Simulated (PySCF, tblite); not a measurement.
Isomers of C4H8F2Si2, one GFN2-xTB conformer each. Single-point energies are computed at PBE0/pcSseg-1 (PySCF, gas phase, no added dispersion term), electronic only.

Question: Rank them by PBE0/pcSseg-1 energy, lowest first (kcal/mol).
A. `[F:1][CH2:2][C@H:3]([SiH3:4])[C:5]#[C:6][SiH2:7][F:8]` with F1–C2–C3–Si4 -55°
B. `[F:1][C@@H:2]1[SiH2:3][CH:4]=[CH:5][SiH2:6][C@H:7]1[F:8]` with F1–C2–Si3–C4 -70°, C2–Si3–C4–C5 -12°, C4–C5–Si6–C7 -12°, C5–Si6–C7–F8 -70°

Answer: A (0.0), B (15.6).

As drawn, the lower has a C≡C bond and an Si–F bond, which the higher lacks; the higher has a C=C bond outside aromatic rings, which the lower lacks. GFN2-xTB itself gives, in the same order: 0.0, 34.7. Both levels put the same isomer lowest.

Q: Which frontier levels, dipoles and rotational constants go with these structures?

A: 
| SMILES | HOMO (eV, PBE0/pcSseg-1) | LUMO (eV) | dipole (D) | A, B, C (MHz) |
| --- | --- | --- | --- | --- |
| FC[C@H]([SiH3])C#C[SiH2]F | -7.88 | -0.77 | 1.75 | 2621, 502.4, 443.6 |
| F[C@@H]1[SiH2]C=C[SiH2][C@H]1F | -7.87 | -0.94 | 0.43 | 1616, 1418, 1191 |

Q: What happens when harmonic zero-point energies from GFN2-xTB frequencies are added?

A: 
```json
{"SMILES": "FC[C@H]([SiH3])C#C[SiH2]F", "ZPE (kcal/mol)": "62.4", "electronic (kcal/mol)": "0.0", "with ZPE (kcal/mol)": "0.0"}
{"SMILES": "F[C@@H]1[SiH2]C=C[SiH2][C@H]1F", "ZPE (kcal/mol)": "64.6", "electronic (kcal/mol)": "15.6", "with ZPE (kcal/mol)": "17.9"}
```

The zero-point energies span 2.2 kcal/mol. The order is unchanged.

Q: As an exercise, what shares would exp(−E/RT) give at 2000 K from these electronic energies alone (no entropy, no degeneracies)?

A: RT = 3.974 kcal/mol: FC[C@H]([SiH3])C#C[SiH2]F 98.1 %, F[C@@H]1[SiH2]C=C[SiH2][C@H]1F 1.9 %.

Wall times with 16 atoms in the input: PBE0/pcSseg-1 NMR shielding in PySCF (2 runs), 55 to 58 s each. They ran on one thread of Arm Neoverse N1. The times give a sense of scale. The hosts were shared with other jobs.
